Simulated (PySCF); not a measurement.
PySCF input:

```python
from pyscf import gto, scf, dft

mol = gto.M(
    atom='''
    B    -0.00000000   -0.00000000   -0.73649529
    N     0.00000000    0.00000000    0.52606806
    ''',
    basis='def2-tzvpd',
    charge=0,
    spin=2,
    symmetry='C2v',
    verbose=4,
)

mf = dft.UKS(mol, xc='m062x').density_fit(auxbasis='def2-universal-jkfit')
mf.grids.level = 4
mf.conv_tol = 1e-9
mf.max_cycle = 100
mf.max_memory = 1500
mf.kernel()
if not mf.converged:
    mf = mf.newton()
    mf.kernel(mf.make_rdm1())
mf.analyze()
```

Q: Which total energy does the run end on?

A: -79.41084 Eh (M06-2X/def2-TZVPD).
